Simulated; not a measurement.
The numbers below are computed, except where a source is named.
Correlation energies from several functionals, in hartree. Species: Mt4+ [Rn] 5f14 6d5; In2+ [Kr] 4d10 5s1. Code: a radial shooting solver on a logarithmic mesh with Libxc functionals. Model: non-relativistic Kohn-Sham, exchange-only B88, spin-polarised, spherical densities, point nucleus. Every spin shell is full or empty, so the densities are truly spherical. Functionals are evaluated on that one density, not self-consistently.

| functional | Mt4+ | In2+ |
|---|---|---|
| PW92 | -11.599 | -4.5648 |
| VWN5 | -11.644 | -4.5851 |
| PZ | -11.610 | -4.5623 |
| Chachiyo | -11.483 | -4.5049 |
| PBEsol | -7.7918 | -2.8715 |
| LYP | -5.9014 | -2.4146 |
| P86 | -7.8320 | -2.8724 |
| PW91 | -7.5003 | -2.7447 |
| OP (B88) | -5.8265 | -2.3498 |
| TPSS | -7.0053 | -2.5393 |
| revTPSS | -7.0491 | -2.5680 |
| SCAN | -7.0533 | -2.5297 |
| r2SCAN | -7.0515 | -2.5436 |
| B95 | -8.8021 | -3.0976 |
| Tao-Mo | -6.8906 | -2.4528 |

Cost: of two timed runs behind this, the shorter took 0.15 s of wall time and the longer 0.23 s, on one thread (processor not recorded).
